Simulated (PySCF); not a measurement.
# Frontier levels across methods

C₄H₆AlCl.
Structure used (PBE0-D3(BJ)/def2-SVP), in Å, numbered top down from 1:
```
atom  x, y, z in Å
C1     3.026   -0.302    0.184
C2     1.629    0.081    0.269
C3     0.452    0.408    0.339
Al4   -1.386    0.855    0.437
C5    -2.795   -0.474    0.476
Cl6   -1.888    2.906    0.493
H7     3.324   -0.463   -0.864
H8     3.216   -1.236    0.735
H9     3.678    0.481    0.603
H10   -2.851   -0.997   -0.494
H11   -3.785   -0.042    0.685
H12   -2.581   -1.244    1.235
```

Basis pcSseg-1 throughout (PySCF), one geometry. Isolated species at its PBE0-D3(BJ)/def2-SVP geometry, gas phase.

Question: How do the orbital energies, the gap and the dipole change with the method?

Answer: 
```
   method                    kind  HOMO (eV)  LUMO (eV)  gap (eV)  μ (D)  SCF cycles
     BLYP                     GGA      -6.34      -1.83      4.51   2.97          14
    B97-D                     GGA      -6.48      -1.88      4.60   3.05          15
     OPBE                     GGA      -6.51      -1.80      4.71   3.08          15
      KT3                     GGA      -6.52      -1.95      4.57   2.98          15
      PBE                     GGA      -6.53      -1.99      4.54   3.06          14
      KT2                     GGA      -6.54      -2.08      4.46   3.06          15
     BP86                     GGA      -6.63      -2.07      4.57   3.08          14
      LDA                     LDA      -6.70      -2.21      4.49   3.16          14
    B3LYP           global hybrid      -7.48      -1.40      6.07   3.04          14
    B97-2           global hybrid      -7.48      -1.23      6.25   3.11          14
     PBE0           global hybrid      -7.74      -1.24      6.51   3.13          14
 mPW1PW91           global hybrid      -7.77      -1.26      6.51   3.13          14
BHandHLYP           global hybrid      -8.77      -0.39      8.37   3.11          12
CAM-B3LYP  range-separated hybrid      -9.06      -0.24      8.81   3.06          12
  wB97X-D  range-separated hybrid      -9.62       0.46     10.07   3.16          13
       HF            Hartree–Fock     -10.38       1.69     12.07   3.21          12
  LC-wPBE  range-separated hybrid     -10.51       0.78     11.30   3.13          13
```

The HOMO spans 4.17 eV, from BLYP down to LC-wPBE, and the gap runs from 4.46 eV (KT2) to 12.07 eV (HF). Over the methods BLYP (0 %), B97-D (0 %), OPBE (0 %), KT3 (0 %), PBE (0 %), KT2 (0 %), BP86 (0 %), LDA (0 %), B3LYP (20 %), B97-2 (21 %), PBE0 (25 %), mPW1PW91 (25 %), BHandHLYP (50 %), HF (100 %), a straight line through the gap against the share of exact exchange rises by 0.76 eV for each 10 % (correlation coefficient 0.999). The dipole ranges from 2.97 D (BLYP) to 3.21 D (HF). This basis has no diffuse functions.

Cost: 17 timed runs behind this (inputs of 12 atoms) took 5.6 to 18 s of wall time each (median 14 s), on one thread of Arm Neoverse V2. For example: HF/pcSseg-1 NMR shielding, 5.6 s; BHandHLYP/pcSseg-1 NMR shielding, 10 s; LDA/pcSseg-1 NMR shielding, 11 s; KT2/pcSseg-1 NMR shielding, 14 s; B97-D/pcSseg-1 NMR shielding, 14 s; LC-wPBE/pcSseg-1 NMR shielding, 18 s. Each time covers all that its run computed. The hosts were shared with other jobs, which can slow a run.
